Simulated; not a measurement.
Values are calculated unless marked as measured or tabulated.
All-electron atom: neutral fluorine in [He] 2s2 2p5 (the NIST ground configuration).

Level of theory: scalar-relativistic Kohn-Sham, PBE, spin-polarised, spherical densities, point nucleus; open shells are filled with parallel spins first (a radial shooting solver on a logarithmic mesh with Libxc functionals).

Energy parts (eV):
| part | energy |
|---|---|
| total | -2714.590 |
| kinetic | 2712.387 |
| electron-nucleus | -6500.661 |
| Hartree | 1352.110 |
| exchange-correlation | -278.425 |

Orbitals (lengths in bohr, moments of r in powers of bohr; r(max) is where P^2 peaks):
orbital  occ.  eigenvalue (eV)  r(max)     <r^4>     <r>
1s up       1        -663.6179  0.1144  0.004622  0.1764
1s down     1        -662.9091  0.1143  0.004599  0.1762
2s up       1         -30.6717  0.7624     2.980  0.9984
2s down     1         -28.9662  0.7664     3.171   1.010
2p up       3         -11.8538  0.7029     6.878   1.089
2p down     2         -10.2253  0.7119     8.353   1.127

The highest occupied level is 2p down at -10.225 eV. Summed over all electrons, <r^2> = 10.72 bohr^2, which gives a Langevin (diamagnetic) susceptibility term of -8.49 x 10^-6 cm^3/mol.

Cost: the calculation behind this took 0.09 s of wall time on one thread (processor not recorded).
